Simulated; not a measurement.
Consider the homolysis of the C–Si bond: `C=C[Si](C)(F)Cl` → `[CH3]`• + `C=C[Si](F)Cl`•.

Isolated molecules relaxed with PBE0-D4/def2-TZVP; ΔE leaves out vibrations. CCSD(T)/CBS adds triple-zeta CCSD(T) − MP2 to the extrapolated MP2 energy (def2 sets, frozen cores). This one scheme is used for every species. DFT in def2-TZVPP. B3LYP here is the variant with VWN-RPA as its local correlation; programs differ in this. No spin–orbit coupling; open shells (•) take unrestricted orbitals. Each species was taken in one conformer, which may not be the lowest.

```
             level  ΔE (kcal/mol)  difference from CCSD(T)/CBS
         r2SCAN-D4           91.5                         -8.6
           PBE0-D4           95.8                         -4.3
          B3LYP-D4           94.0                         -6.1
           ωB97M-V          101.2                          1.1
            r2SCAN           90.9                         -9.2
    MP2/def2-TZVPP          103.5                          3.4
   CCSD/def2-TZVPP           96.2                         -3.9
CCSD(T)/def2-TZVPP           98.1                         -2.0
     MP2/CBS(def2)          105.6                          5.5
    CCSD/CBS(def2)           98.2                         -1.9
       CCSD(T)/CBS          100.1                            0
```

Largest T1 diagnostic among the species: 0.022.

In def2-TZVPP, CCSD(T) changes the Hartree–Fock value by +25.7 kcal/mol (the triples alone add +1.8 kcal/mol) and MP2 changes it by +31.2 kcal/mol; breaking electron pairs costs correlation energy, which Hartree–Fock lacks. The D4 term adds +3.1 kcal/mol with B3LYP and +1.7 kcal/mol with PBE0; it sums over pairs of atoms, weighted by their polarisabilities, and B3LYP, whose exchange is more repulsive, gets the larger term. From PBE to PBE0 (25 % exact exchange), in def2-TZVPP and without D4, ΔE moves by +1.4 kcal/mol.

CCSD(T)/CBS has its own doubt, a few kJ/mol and more with outer-core shells, so smaller differences from it don't rank the levels.

Wall-clock times of runs on species here (4 to 12 atoms): PBE0-D4/def2-TZVPP single point (3 runs), 0.35 to 4.4 s each on 2 to 4 threads, plus one NVIDIA H100 GPU for one of the runs; B3LYP-D4/def2-TZVPP single point (3 runs), 0.45 to 5.5 s each on 2 to 4 threads, plus one NVIDIA H100 GPU for one of the runs; CCSD(T)/def2-TZVPP single point (3 runs), 1.1 s to 3.7 min each on 2 to 4 threads, plus one NVIDIA H100 GPU for one of the runs; PBE0-D4/def2-TZVP vibrational analysis (2 runs), 3.1 to 80 s each on 2 to 4 threads. They ran on AMD EPYC 7R13 or Intel Xeon Platinum 8488C (where recorded). Some hosts and some GPUs were shared, and the program was a development build.
